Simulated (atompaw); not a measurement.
## Pu (Z = 94): one change to a PAW (atompaw) potential, before and after

atompaw 4.2.0.5 input, output lines left out:

```
Pu 94
LDA-PW scalarrelativistic loggrid 2001 logderivrange -6 5 276
7 7 6 5 0 0
7 1 0
6 2 1
5 3 5
0 0 0
c
c
c
c
c
v
v
c
c
c
c
v
v
c
c
c
v
c
v
3
3.00 2.30 2.20 2.05
n
n
y
0.85
n
y
0.95
n
custom polynom vanderbiltortho besselshape
bessel
2.35
3.00
1.85
3.00
3.00
3.00
3.00
1.30
```

Change: wave 5f (bound): rc 3.00 bohr becomes 5f (bound): rc 2.04 bohr.

Cutoffs: the cutoffs (Ry, on a coarse ladder) from which the occupation-weighted sum of valence levels, in a spherical-Bessel basis at the reference potential, stays within 10 and 1 mRy of its value at 400 Ry; they do not see the model core or the augmentation charge, which bear on the density cutoff.

Q: What does the change do?

A: The potential gets harder (21 Ry and 35 Ry → 35 Ry and 70 Ry); neither file shows a bound ghost.

```tsv
quantity	base	changed
cutoff, loose	21 Ry	35 Ry
cutoff, tight	35 Ry	70 Ry
loose cutoff by channel (10 mRy a level)	s 8 Ry, p 10 Ry, d 8 Ry, f 12 Ry	s 8 Ry, p 10 Ry, d 8 Ry, f 25 Ry
bound ghosts	none	none
s: phases at 3.01 bohr within 0.05 rad from the reference energy up to (Ry; the scan ends near 5)	3.8	3.8
p: phases at 3.01 bohr within 0.05 rad from the reference energy up to (Ry; the scan ends near 5)	to the end of the scan	to the end of the scan
d: phases at 3.01 bohr within 0.05 rad from the reference energy up to (Ry; the scan ends near 5)	to the end of the scan	to the end of the scan
f: phases at 3.01 bohr within 0.05 rad from the reference energy up to (Ry; the scan ends near 5)	4.5	to the end of the scan
lowest overlap eigenvalue by channel	s 0.50, p 0.56, d 0.94, f 0.71	s 0.50, p 0.56, d 0.94, f 0.22
```

 The cutoffs see the waves, projectors and local potential, not the compensation charge or the core.

Time and hardware: of two timed runs behind this, the shorter took 18 s of wall time and the longer 19 s, on one thread (processor not recorded).
